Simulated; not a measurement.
Reactions of BH$_{7}$OSi$_{2}$, SMILES `B[SiH2][SiH2]O`.

Program: an electronic-structure code. Geometries: PBE0-D4/def2-TZVP. ΔE: electronic, gas phase. CBS: MP2 limit from def2 TZ/QZ plus the TZ coupled-cluster correction, frozen cores. This one scheme is used for every species. For Ge outer-core shells are correlated without core-valence functions, which leaves a few kJ/mol of doubt a bond. Scalar relativity is left out up to krypton. One conformer a species, not always the lowest. Close contacts that the SMILES don't draw, and that count in the energies: Cl···B 2.10 Å in `B[SiH2][SiH2][SiH2]Cl`.

Task: Order these by ΔE at CCSD(T)/CBS, lowest first. (Estimate.)
A. `B[SiH2][SiH2]O` + `CO[SiH](C)O` → `C[SiH](O)O[SiH2]O` + `B[SiH2]C`
B. `B[SiH2][SiH2]O` + silanol → `O[SiH2][SiH2]O[SiH3]` + BH₃
C. `B[SiH2][SiH2]O` + `[CH3][GeH]([NH2])[SH]` → `[BH2][GeH]([CH3])[NH2]` + `O[SiH2][SiH2]S`
D. `B[SiH2][SiH2]O` + `[SiH3]Cl` → `B[SiH2][SiH2][SiH2]Cl` + H₂O
E. `B[SiH2][SiH2]O` + `N[SiH2]F` → `B[SiH2]N[SiH2]F` + silanol
F. `B[SiH2][SiH2]O` + `C=C[SiH2]N` → `C=C[SiH2][SiH2]O` + `B[SiH2]N`
G. `B[SiH2][SiH2]O` + `C[NH][GeH3]` → `B[N](C)[GeH3]` + `O[SiH2][SiH3]`

Result: A (-2.36 eV), G (-1.79 eV), B (-1.09 eV), E (-0.44 eV), C (0.00 eV), F (+0.17 eV), D (+0.51 eV).

Largest T1 diagnostic: 0.014, for `B[SiH2][SiH2]O`.

Wall times of runs on species here: PBE0-D4/def2-TZVP vibrational analysis (17 runs), 0.8 s to 5.3 min each. They ran on 2 to 4 threads of various AMD EPYC, Arm Neoverse and Intel Xeon processors (where recorded), plus one NVIDIA H100 GPU for one of the runs. Some shared hosts and GPUs; development build.
